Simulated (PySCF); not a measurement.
# How methods differ on the excitation energy of Lr⁺

Lr⁺ [Rn] 5f14 7s2 (1S) → Lr⁺ [Rn] 5f14 6d1 7s1 (3D), as a difference of total energies. Computed with PySCF 2.14 in cc-pVDZ-X2C, with scalar relativity by spin-free X2C-1e. Correlated levels: valence: [Xe] 4f14 5d10 frozen; valence and next inner shell: [Kr] 4d10 4f14 frozen. The calculations carry no spin-orbit coupling.

```csv
method,excitation energy (cm⁻¹)
UHF,18229
PBEsol,21418
B2PLYP,24140
M06-L,25014
MP2 (valence),25356
SCS-MP2 (valence),26135
MP2 (valence and next inner shell),25469
SCS-MP2 (valence and next inner shell),26235
```
